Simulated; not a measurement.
Er5+, configuration [Xe] 4f8 6s1 (not the ground configuration). Method: scalar-relativistic Kohn-Sham, r2SCAN, spin-polarised, spherical densities, finite nucleus; open shells are filled with parallel spins first (spin-orbit coupling, left out, can overturn this in heavy ions); meta-GGA in the generalised Kohn-Sham scheme; Fermi nuclear charge, rms radius 5.2516 fm; computed with a radial shooting solver on a logarithmic mesh with Libxc functionals.

Normalised radial functions P(r) = r R(r), r in bohr:

```
   r/bohr * 5s down, o 5p up, + 6s down (the largest magnitude, 1.09, reaches the edge; | marks zero, & curves that meet)
 0.001337                             o+*
 0.001544                             o+*
 0.001783                             o+*
 0.002076                             o+*
 0.002397                             o+ *
 0.002791                             o+ *
 0.003223                             o +*
 0.003723                             o +*
 0.004334                             o + *
 0.005005                             |o+ *
 0.005827                             |o+ *
 0.006729                             |o+ *
 0.007771                             |o+ *
 0.009047                             |o+ *
  0.01045                             | & *
  0.01216                             | & *
  0.01405                             | & *
  0.01622                             | +&
  0.01889                             |+* o
  0.02181                             |&  o
  0.02539                             &    o
  0.02932                           *+|     o
  0.03387                          *+ |     o
  0.03943                        *  + |     o
  0.04553                       *  +  |      o
  0.05301                      *   +  |     o
  0.06122                      *   +  |    o
   0.0707                       *  +  |   o
   0.0823                         * + |o
  0.09505                           o*+
   0.1098                         o   | +*
   0.1278                      o      |  +   *
   0.1476                    o        |    +   *
   0.1718                    o        |    +    *
   0.1984                      o      |   +   *
   0.2292                         o   | + *
   0.2668                           *+| o
   0.3081                    *    +   |      o
   0.3587               *      +      |           o
   0.4142              *       +      |             o
   0.4784                 *      +    |           o
   0.5569                         *  +|      o
   0.6432                            o|   +*
   0.7488                   o         |        +     *
   0.8647           o                 |          +           *
   0.9987     o                       |          +               *
    1.163   o                         |      +                   *
    1.343     o                       +                      *
    1.563         o            +      |                 *
    1.805              o+             |           *
    2.085           +       o         |      *
    2.427          +            o     |  *
    2.803            +             o  |*
    3.263                +           o*
    3.768                    +        &
    4.352                        +    &
    5.067                           + &
    5.851                            +&
    6.812                             &
    7.867                             &
```

5s down: eigenvalue -126.01 eV, 4 radial nodes at r = 0.0246, 0.0975, 0.254, 0.596 bohr, <r> = 1.17 bohr, 90 % of the charge inside 1.66 bohr. 5p up: eigenvalue -97.971 eV, 3 radial nodes at r = 0.0877, 0.256, 0.635 bohr, <r> = 1.29 bohr, 90 % of the charge inside 1.86 bohr. 6s down (empty): eigenvalue -43.575 eV, 5 radial nodes at r = 0.0245, 0.0973, 0.252, 0.575, 1.35 bohr, <r> = 2.51 bohr, 90 % of the charge inside 3.57 bohr.

The calculation behind this took 0.37 s (wall time) on one thread (processor not recorded).
